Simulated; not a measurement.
Results of a calculation; reference values are marked as such.
Task: Og, configuration [Rn] 5f14 6d10 7s1 7p6 6f1 (a chosen configuration; the ground configuration is not known). Level of theory: Dirac Kohn-Sham, LDA (Slater exchange, Perdew-Wang correlation), spin-unpolarised, spherical densities, finite nucleus; open shells fill j = l - 1/2 first; Fermi nuclear charge, rms radius 6.14 fm (estimated from 0.836 A^(1/3) + 0.57 fm) (a radial shooting solver on a logarithmic mesh with Libxc functionals). Some entries of the table are withheld. Estimate them.

| orbital | occ. | eigenvalue (eV) | r(max) (bohr) | <r^2> (bohr^2) |
|---|---|---|---|---|
| 1s1/2 | 2 | -221402.9 | 0.004513 | 0.0001160 |
| 2s1/2 | 2 | -46248.61 | 0.03108 | 0.001627 |
| 2p1/2 | 2 | -45377.97 | 0.01923 | 0.001008 |
| 2p3/2 | 4 | -30620.71 | 0.03247 | 0.002155 |
| 3s1/2 | 2 | -12565.97 | 0.09053 | 0.01092 |
| 3p1/2 | 2 | -12076.67 | 0.08146 | 0.009377 |
| 3p3/2 | 4 | -8474.935 | 0.1069 | 0.01536 |
| 3d3/2 | 4 | (1) | 0.08035 | 0.01116 |
| 3d5/2 | 6 | (2) | 0.08635 | 0.01265 |
| 4s1/2 | 2 | -3704.313 | 0.2011 | 0.04913 |
| 4p1/2 | 2 | -3450.100 | 0.1945 | 0.04703 |
| 4p3/2 | 4 | -2405.196 | 0.2406 | 0.07074 |
| 4d3/2 | 4 | -1995.565 | 0.2266 | 0.06645 |
| 4d5/2 | 6 | -1837.840 | 0.2379 | 0.07295 |
| 4f5/2 | 6 | -1302.394 | 0.1927 | 0.06126 |
| 4f7/2 | 8 | -1255.173 | 0.1975 | 0.06406 |
| 5s1/2 | 2 | -1030.691 | 0.3978 | 0.1862 |
| 5p1/2 | 2 | -911.3268 | 0.3987 | 0.1901 |
| 5p3/2 | 4 | -598.9438 | 0.4832 | 0.2806 |
| 5d3/2 | 4 | -421.5840 | 0.4949 | 0.3087 |
| 5d5/2 | 6 | -379.3461 | 0.5174 | 0.3385 |
| 6s1/2 | 2 | -227.6974 | 0.7705 | 0.7224 |
| 6p1/2 | 2 | -180.6164 | 0.7980 | 0.7957 |
| 5f5/2 | 6 | -166.3459 | 0.5417 | 0.4236 |
| 5f7/2 | 8 | -156.5304 | 0.5533 | 0.4435 |
| 6p3/2 | 4 | -105.7800 | 0.9825 | 1.238 |
| 6d3/2 | 4 | -48.1651 | 1.116 | 1.776 |
| 6d5/2 | 6 | -41.0609 | 1.177 | 2.007 |
| 7s1/2 | 1 | -35.1626 | 1.617 | 3.524 |
| 7p1/2 | 2 | -22.3674 | 1.785 | 4.578 |
| 7p3/2 | 4 | -11.8785 | 2.350 | 8.244 |
| 7d3/2 | 0 | -2.5130 | (3) | 25.79 |
| 7d5/2 | 0 | -2.1806 | (4) | 31.18 |
| 6f5/2 | 1 | -0.4284 | 15.79 | 311.0 |
| 6f7/2 | 0 | -0.4275 | 15.81 | 312.5 |
| 7f5/2 | 0 | (5) | 28.85 | 962.6 |
| 7f7/2 | 0 | (6) | 28.97 | 982.3 |

Result: 
(1) 3d3/2 eigenvalue (eV): -7643.064
(2) 3d5/2 eigenvalue (eV): -7073.511
(3) 7d3/2 r(max) (bohr): 3.660
(4) 7d5/2 r(max) (bohr): 3.949
(5) 7f5/2 eigenvalue (eV): -0.0207
(6) 7f7/2 eigenvalue (eV): -0.0189

Cost: the run behind this took 0.25 s of wall time on one thread (processor not recorded).
